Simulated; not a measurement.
Reactions of H7NOSSi2 (`N[SiH2][SiH](O)S`).

Computed with an electronic-structure code on PBE0-D4/def2-TZVP structures; ΔE is electronic, products minus reactants. CBS: MP2 limit from def2 TZ/QZ plus the TZ coupled-cluster correction, frozen cores. This one scheme is used for every species. Functionals use def2-TZVPP. B3LYP here is the variant with VWN-RPA as its local correlation; programs differ in this. For Ge outer-core shells are correlated without core-valence functions, which leaves a few kJ/mol of doubt a bond. Scalar relativity is left out up to krypton. One conformer a species, not always the lowest. Close contacts that the SMILES don't draw, and that count in the energies: S···B 2.13 Å in `CB[SiH](O)S`.

```
                                                             reaction  B3LYP-D4 (kcal/mol)  B2PLYP (kcal/mol)  PBE0-D4 (kcal/mol)  HF/CBS(def2) (kcal/mol)
                   `N[SiH2][SiH](O)S` + NH₃ → `N[SiH2]N` + `O[SiH2]S`                -15.9              -18.6               -13.6                    -23.5
                  `N[SiH2][SiH](O)S` + NH₃ → `N[SiH](O)S` + `N[SiH3]`                -16.3              -18.6               -14.0                    -23.7
              `N[SiH2][SiH](O)S` + `CSS` → `C[SiH](O)S` + `N[SiH2]SS`                -29.9              -31.3               -29.3                    -32.5
      `N[SiH2][SiH](O)S` + `CC(C)Cl` → `CC(Cl)[SiH2]N` + `C[SiH](O)S`                -10.3              -11.1                -9.0                    -11.6
 `N[SiH2][SiH](O)S` + `N[SiH](N)O` → `N[SiH2]N[SiH](N)O` + `O[SiH2]S`                -21.3              -22.3               -19.1                    -24.1
`N[SiH2][SiH](O)S` + `OCO[SiH2]O` → `N[SiH2]OCO` + `O[SiH2][SiH](O)S`                  1.8                1.4                 1.9                      0.7
 `N[SiH2][SiH](O)S` + `C[BH][AlH2]` → `CB[SiH](O)S` + `N[SiH2][AlH2]`                 -1.0               -1.6                -4.6                      9.3
           `N[SiH2][SiH](O)S` + `CC=O` → `CC(=O)[SiH2]N` + `O[SiH2]S`                  2.1                0.8                 3.8                     -0.6
  `N[SiH2][SiH](O)S` + `[OH][GeH3]` → `N[SiH2][O][GeH3]` + `O[SiH2]S`                -30.9              -33.4               -27.4                    -39.9
```

Give the CCSD(T)/CBS values in the same order. (Best estimate.)

The program gave: -17.1, -17.2, -31.6, -11.0, -21.9, 1.9, -2.0, 1.2, -32.1 kcal/mol.

Largest T1 diagnostic: 0.014, for `CC=O`.

Wall times of runs on species here (4 to 15 atoms): PBE0-D4/def2-TZVPP single point (23 runs), 0.4 to 4.7 s each on 2 to 4 threads, plus one NVIDIA H100 GPU for one of the runs; B3LYP-D4/def2-TZVPP single point (23 runs), 0.55 to 7 s each on 2 to 4 threads, plus one NVIDIA H100 GPU for one of the runs; PBE0-D4/def2-TZVP vibrational analysis (14 runs), 7.5 s to 3.4 min each on 2 to 4 threads; CCSD(T)/def2-TZVPP single point (23 runs), 1.6 s to 6.8 min each on 2 to 4 threads, plus one NVIDIA H100 GPU for 2 of the runs. They ran on various AMD EPYC, Arm Neoverse and Intel Xeon processors (where recorded). Some hosts and some GPUs were shared, so the times are rough. The program was a development build.
